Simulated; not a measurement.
Bh0.75+, configuration [Rn] 5f14 7s2 6d(up 4, down 0.25) (fractional occupations, a model configuration).

Calculated with a radial shooting solver on a logarithmic mesh with Libxc functionals: scalar-relativistic Kohn-Sham, r2SCAN, spin-polarised, spherical densities, finite nucleus; meta-GGA in the generalised Kohn-Sham scheme; Fermi nuclear charge, rms radius 5.97 fm (estimated from 0.836 A^(1/3) + 0.57 fm).

Energy parts (eV):
| part | energy |
|---|---|
| total | -1128861.60 |
| kinetic | 1439903.02 |
| electron-nucleus | -2959333.91 |
| Hartree | 407572.11 |
| exchange-correlation | -17002.83 |

Orbitals (lengths in bohr, moments of r in powers of bohr; r(90%) holds 90 % of the orbital's charge):
| orbital | occ. | eigenvalue (eV) | <r> | <r^2> | <1/r> | r(90%) |
|---|---|---|---|---|---|---|
| 1s down | 1 | -170043.9 | 0.01069 | 0.0001649 | 166.9 | 0.0202 |
| 1s up | 1 | -170043.9 | 0.01069 | 0.0001649 | 166.9 | 0.0202 |
| 2s up | 1 | -33901.04 | 0.04482 | 0.002411 | 39.44 | 0.0707 |
| 2s down | 1 | -33900.90 | 0.04482 | 0.002411 | 39.44 | 0.0707 |
| 2p up | 3 | -26272.12 | 0.04411 | 0.002397 | 29.47 | 0.0725 |
| 2p down | 3 | -26272.00 | 0.04411 | 0.002397 | 29.47 | 0.0725 |
| 3s up | 1 | -8986.033 | 0.1164 | 0.01558 | 14.23 | 0.172 |
| 3s down | 1 | -8986.023 | 0.1164 | 0.01558 | 14.23 | 0.172 |
| 3p up | 3 | -6930.485 | 0.1246 | 0.01807 | 11.51 | 0.187 |
| 3p down | 3 | -6930.471 | 0.1246 | 0.01807 | 11.51 | 0.187 |
| 3d up | 5 | -5553.780 | 0.1146 | 0.01534 | 10.43 | 0.177 |
| 3d down | 5 | -5553.708 | 0.1146 | 0.01534 | 10.43 | 0.177 |
| 4s up | 1 | -2507.990 | 0.2488 | 0.06988 | 6.227 | 0.355 |
| 4s down | 1 | -2507.909 | 0.2488 | 0.06989 | 6.227 | 0.355 |
| 4p up | 3 | -1839.999 | 0.2754 | 0.08609 | 5.200 | 0.397 |
| 4p down | 3 | -1839.945 | 0.2754 | 0.08609 | 5.200 | 0.397 |
| 4d up | 5 | -1313.011 | 0.2845 | 0.09296 | 4.666 | 0.419 |
| 4d down | 5 | -1312.931 | 0.2845 | 0.09296 | 4.666 | 0.419 |
| 4f up | 7 | -805.7911 | 0.2720 | 0.08551 | 4.312 | 0.415 |
| 4f down | 7 | -805.7075 | 0.2720 | 0.08550 | 4.312 | 0.415 |
| 5s up | 1 | -621.2169 | 0.4983 | 0.2775 | 2.908 | 0.701 |
| 5s down | 1 | -620.9484 | 0.4984 | 0.2775 | 2.908 | 0.701 |
| 5p up | 3 | -403.9054 | 0.5704 | 0.3650 | 2.425 | 0.808 |
| 5p down | 3 | -403.6969 | 0.5706 | 0.3652 | 2.424 | 0.808 |
| 5d up | 5 | -216.4122 | 0.6494 | 0.4781 | 2.060 | 0.938 |
| 5d down | 5 | -216.2514 | 0.6493 | 0.4778 | 2.060 | 0.938 |
| 6s up | 1 | -106.4855 | 1.060 | 1.254 | 1.274 | 1.50 |
| 6s down | 1 | -105.5702 | 1.051 | 1.232 | 1.286 | 1.49 |
| 6p up | 3 | -52.6977 | 1.339 | 2.014 | 0.9724 | 1.93 |
| 6p down | 3 | -50.4799 | 1.319 | 1.956 | 0.9898 | 1.89 |
| 5f up | 7 | -43.9859 | 0.8321 | 0.8190 | 1.573 | 1.28 |
| 5f down | 7 | -43.5439 | 0.8256 | 0.8032 | 1.582 | 1.27 |
| 7s up | 1 | -14.0312 | 2.669 | 7.995 | 0.4757 | 3.85 |
| 6d up | 4 | -11.9594 | 2.045 | 4.859 | 0.6259 | 3.12 |
| 7s down | 1 | -11.9084 | 2.848 | 9.130 | 0.4402 | 4.15 |
| 6d down | 0.25 | -8.9796 | 2.120 | 5.317 | 0.6131 | 3.31 |

The highest occupied level is 6d down at -8.980 eV. Spin moment in Bohr magnetons: 3.75. The density falls to 0.001 e/bohr^3 at r = 4.44 bohr.

The calculation behind this took 0.34 s of wall time on one thread of Arm Neoverse V2. The host was shared, so the time is rough.
